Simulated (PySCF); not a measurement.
# Solvent effects on NMR parameters

Geometry (Å), atoms numbered from 1 in this order:
```xyz
21

C    -3.2857   -0.1484   -0.1639
C    -2.1406   -0.8122    0.0060
C    -0.8435   -0.4591   -0.6419
P     0.4164   -0.0317    0.6273
C    -0.1439    1.5475    1.3226
O     0.6073   -1.1233    1.6385
C     1.9329    0.3665   -0.3109
C     2.6010   -0.8830   -0.8669
H    -4.2011   -0.4428    0.3553
H    -3.3528    0.7119   -0.8380
H    -2.1004   -1.6639    0.6948
H    -0.9504    0.3658   -1.3652
H    -0.4292   -1.3333   -1.1736
H    -0.2516    2.3235    0.5504
H    -1.1135    1.3860    1.8152
H     0.5841    1.8749    2.0786
H     2.5987    0.8709    0.4098
H     1.6957    1.1026   -1.0977
H     2.7103   -1.6353   -0.0722
H     3.5979   -0.6545   -1.2721
H     2.0109   -1.3354   -1.6788
```

GIAO PBE0/pcSseg-1 in PySCF on one PBE0-D3(BJ)/def2-SVP conformer, non-relativistic, equivalent nuclei averaged. Solvents enter as an IEF-PCM continuum (benzene with ε = 2.3) around the gas-phase geometry. Shifts are referred to TMS computed in the same medium.

Gas phase, δ in ppm: C2 141.1, C1 125.4, C3 38.9, C7 27.1, C5 15.2, C8 6.3, H11 6.35, H9 5.52, H10 5.29, H13 2.76, H12 1.52, H17 1.43, H19/H20/H21 1.22, H14/H15/H16 1.11. Dipole moment 4.01 D.

(1) How does each δ change in the continuum?

(2) Which of the listed nuclei move most (in ppm), and what does the model miss? (N and O are left out, as their reference compounds move with the solvent too.)

## Answers

(1) 
```tsv
atoms	environment	Δδ, benzene
C2	alkene CH	+0.6
C1	terminal =CH2 carbon	+0.7
C3	allylic sp3 CH2 bonded to P	+0.2
C7	sp3 CH2 bonded to P	+0.2
C5	methyl carbon bonded to P	+0.1
C8	methyl carbon	+0.2
H11	hydrogen on an alkene CH	-0.03
H9	hydrogen on a terminal =CH2 carbon	+0.05
H10	hydrogen on a terminal =CH2 carbon	+0.09
H13	hydrogen on an allylic sp3 CH2 bonded to P	+0.08
H12	hydrogen on an allylic sp3 CH2 bonded to P	+0.15
H17	hydrogen on an sp3 CH2 bonded to P	+0.11
H19/H20/H21	hydrogen on a methyl carbon	-0.01
H14/H15/H16	hydrogen on a methyl carbon bonded to P	+0.07
```

Changes are relative to the gas phase. The dipole moment becomes 4.64 D in benzene.

(2) C1 (terminal =CH2 carbon, +0.7 ppm) in benzene. A continuum only polarises the solute; specific hydrogen bonds, the anisotropy of aromatic solvents and changes of geometry or conformer are outside it.

Time and hardware: of two timed runs behind this (PBE0/pcSseg-1 NMR shielding; inputs of 21 atoms), the shorter took 39 s of wall time and the longer 44 s, on one thread of Arm Neoverse V2. The hosts were shared, so the times are rough.
